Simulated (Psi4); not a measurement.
ethylene glycol (C$_{2}$H$_{6}$O$_{2}$), singlet, geometry from GFN2-xTB. Base run: R2SCAN/STO-3G run with Psi4.

Here is a job for Psi4.
```
memory 2 GB

molecule {
0 1
O     1.38862697   -0.50655432    0.02194566
C     0.63163470    0.66843375   -0.19835464
C    -0.80964679    0.23574802   -0.47099206
O    -1.37630039   -0.40343259    0.64080028
H     2.30215418   -0.26736004    0.20373679
H     0.65745438    1.31370296    0.68995200
H     1.01699273    1.22851647   -1.06037086
H    -1.42832720    1.11028504   -0.68117583
H    -0.81625899   -0.43066573   -1.34505395
H    -0.76255508   -1.09967399    0.90702455
}

set {
  basis sto-3g
}

energy('r2scan')
print_variables()
```

Each row names what was changed in the base input (with any setting that the change needs).

```csv
change,ΔE vs base (µEh),SCF cycles,grid points,basis functions,outcome
base,0.0,8,213098,26,converged
basis_guess = true,0.0,7,213099,26,converged
df_basis_scf = cc-pvtz-jkfit,1206,8,213098,26,converged
soscf = true,-,-,-,26,stopped with an error
puream = true,0.0,8,213098,26,converged
e_convergence = 1e-10,0.0,9,213098,26,converged
dft_spherical_points = 590,-10.5,8,415919,26,converged
guess = huckel,0.0,10,213098,26,converged
df_basis_scf = def2-universal-jkfit,0.0,8,213098,26,converged
dft_radial_scheme = becke,66.1,8,187445,26,converged
level_shift = 0.3,0.0,8,213098,26,converged
df_basis_scf = cc-pvqz-jkfit,1278,8,213098,26,converged
guess = sadno,0.0,9,213098,26,converged
```

- soscf = true: ended with `Fatal Error: Vx: RKS does not support rotated V builds for MGGA's`
